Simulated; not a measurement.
Results of a calculation; reference values are marked as such.
Neutral californium, 98 electrons, occupied as [Rn] 5f10 7s1 7p1 (not the ground configuration).

Code: a radial shooting solver on a logarithmic mesh with Libxc functionals. Model: Dirac Kohn-Sham, revPBE, spin-unpolarised, spherical densities, point nucleus; open shells fill j = l - 1/2 first.

Energy parts (eV):
part                       energy
total                  -900963.56
kinetic                1150995.60
electron-nucleus      -2370023.61
Hartree                 332771.16
exchange-correlation    -14706.71

Orbitals (lengths in bohr, moments of r in powers of bohr; r(max) is where P^2 peaks):
orbital  occ.  eigenvalue (eV)   <1/r>      <r^2>      <r>    r(max)
1s1/2       2        -135457.4   139.0  0.0002170  0.01237  0.007181
2s1/2       2        -25922.58   35.63   0.003165  0.05106   0.04388
2p1/2       2        -25030.89   35.45   0.002151  0.04099   0.03074
2p3/2       4        -19757.76   24.53   0.003310  0.05209   0.04050
3s1/2       2        -6672.496   12.84    0.02055   0.1334    0.1244
3p1/2       2        -6270.020   12.71    0.01835   0.1249    0.1147
3p3/2       4        -5034.670   9.808    0.02440   0.1448    0.1340
3d3/2       4        -4419.536   9.712    0.01816   0.1244    0.1025
3d5/2       6        -4178.967   9.171    0.01975   0.1301    0.1075
4s1/2       2        -1760.983   5.502    0.09404   0.2883    0.2760
4p1/2       2        -1576.845   5.379    0.09314   0.2858    0.2716
4p3/2       4        -1244.618   4.387     0.1192   0.3240    0.3081
4d3/2       4        -958.5789   4.213     0.1167   0.3182    0.2949
4d5/2       6        -899.0577   4.022     0.1247   0.3293    0.3050
4f5/2       6        -522.2409   3.778     0.1142   0.3132    0.2557
4f7/2       8        -505.9301   3.706     0.1179   0.3185    0.2601
5s1/2       2        -401.1548   2.483     0.3888   0.5896    0.5643
5p1/2       2        -326.5198   2.367     0.4168   0.6091    0.5772
5p3/2       4        -242.2287   1.989     0.5343   0.6898    0.6506
5d3/2       4        -134.2301   1.769     0.6536   0.7585    0.6917
5d5/2       6        -121.7329   1.693     0.7027   0.7864    0.7149
6s1/2       2         -57.1284   1.031      1.906    1.305     1.189
6p1/2       2         -35.3192  0.9091      2.406    1.461     1.293
6p3/2       4         -22.4225  0.7421      3.420    1.738     1.509
5f5/2       6          -5.9079   1.150      1.750    1.180    0.8644
7s1/2       1          -4.6603  0.3232      17.10    3.878     3.251
5f7/2       4          -4.3022   1.109      1.939    1.233    0.8829
7p1/2       1          -1.8660  0.2346      32.31    5.289     4.341
7p3/2       0          -1.2540  0.1933      47.17    6.390     5.159

The highest occupied level is 7p1/2 at -1.866 eV. Summed over all electrons, <r^2> = 104.6 bohr^2, which gives a Langevin (diamagnetic) susceptibility term of -82.9 x 10^-6 cm^3/mol.

The calculation behind this needed 0.24 s of wall time on one thread (processor not recorded).
